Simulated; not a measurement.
One start relaxed at several levels (unnamed code in def2-TZVP with def2 ECPs; r2SCAN unrestricted, B3LYP (VWN5) unrestricted, PBE0 unrestricted): diiodomethane, multiplicity 1.

```xyz
5

I     -1.7654     0.9298    -0.0178
C     -0.0190    -0.2316    -0.0187
I      1.7841     0.8984    -0.0121
H      0.0177    -0.7790     0.8843
H     -0.0174    -0.8176    -0.8357
```
Charge 0, spin multiplicity 1.

Bonds are judged by distance (1.2 times the sum of covalent radii, 1.32 for bridging hydrogen, 1.5 where pieces are held stiffly; atoms across a flat four-ring of two O, N, S or halogen bridges, and doubly bridged s-block atoms, are not joined).

```
level         first stationary point  lowering from it (kcal/mol)  final structure  point group  C–I bonds (Å)  C–H bonds (Å)  lowest mode (cm⁻¹)  rough cost (core-s, shared machine)
------------  ----------------------  ---------------------------  ---------------  -----------  -------------  -------------  ------------------  -----------------------------------
r2SCAN                       minimum                          0.0       same bonds          C2v          2.138          1.084                 117                                   90
B3LYP (VWN5)                 minimum                          0.0       same bonds          C2v          2.150          1.082                 115                                   80
PBE0                         minimum                          0.0       same bonds          C2v          2.123          1.084                 118                                   80
```

No other multiplicity that converged ends lower. At the end point <S²> = 0.00. Spin–orbit coupling is left out, which matters for heavy atoms.
